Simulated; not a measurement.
Species: neutral cerium. Configuration: [Xe] 4f1.5 5d1 6s1.5 (fractional occupations, a model configuration).

Calculated with a radial shooting solver on a logarithmic mesh with Libxc functionals: scalar-relativistic Kohn-Sham, PBEsol, spin-unpolarised, spherical densities, finite nucleus; Fermi nuclear charge, rms radius 4.8771 fm.

Energy parts (eV):
total: -241002.62
kinetic: 255395.11
electron-nucleus: -584076.93
Hartree: 93285.08
exchange-correlation: -5605.88

Orbitals (lengths in bohr, moments of r in powers of bohr):
orbital  occ.  eigenvalue (eV)      <r^2>      <r^4>
1s          2        -40244.20  0.0008214  1.778e-06
2s          2        -6440.534    0.01307  0.0002933
2p          6        -5769.035    0.01042  0.0002146
3s          2        -1382.805    0.08880    0.01193
3p          6        -1169.203    0.08880    0.01246
3d         10        -865.4742    0.07583    0.01035
4s          2        -276.1076     0.4595     0.3073
4p          6        -206.4511     0.5197     0.4044
4d         10        -106.2217     0.6478     0.6857
5s          2         -38.2347      2.645      10.36
5p          6         -21.2486      3.647      20.74
6s        1.5          -3.3440      23.23      845.9
5d          1          -2.1305      13.08      368.6
4f        1.5          -2.0662      2.045      17.00

The highest occupied level is 4f at -2.066 eV. The density falls to 0.001 e/bohr^3 at r = 5.34 bohr. Summed over all electrons, <r^2> = 90.24 bohr^2, which gives a Langevin (diamagnetic) susceptibility term of -71.5 x 10^-6 cm^3/mol. The electron density at the nucleus is 3.972e+05 e/bohr^3 (large components only).

The calculation behind this needed 0.15 s on one thread (processor not recorded).
